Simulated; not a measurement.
Th XC, configuration 1s1 (the NIST ground configuration).

Calculated with a radial shooting solver on a logarithmic mesh with Libxc functionals: scalar-relativistic Kohn-Sham, PBE, spin-polarised, spherical densities, finite nucleus; open shells are filled with parallel spins first (spin-orbit coupling, left out, can overturn this in heavy ions); Fermi nuclear charge, rms radius 5.7848 fm.

Energy parts (eV):
| part | energy |
|---|---|
| total | -125498.83 |
| kinetic | 165651.49 |
| electron-nucleus | -291147.04 |
| Hartree | 934.48 |
| exchange-correlation | -937.78 |

Orbitals (lengths in bohr, moments of r in powers of bohr; <r^-3> diverges for s and p1/2; r(max) is where P^2 peaks; r(90%) holds 90 % of the orbital's charge):
orbital  occ.  eigenvalue (eV)  <1/r>    r(max)  r(90%)  <r^-3>
1s up       1        -124815.6  118.9  0.008392  0.0258       -

The highest occupied level is 1s up at -124816 eV. The electron density at the nucleus is 2.433e+06 e/bohr^3 (large components only). Summed over all electrons, <r^2> = 0.0002726 bohr^2, which gives a Langevin (diamagnetic) susceptibility term of -0.000216 x 10^-6 cm^3/mol.

The calculation behind this needed 0.03 s on one thread (processor not recorded).
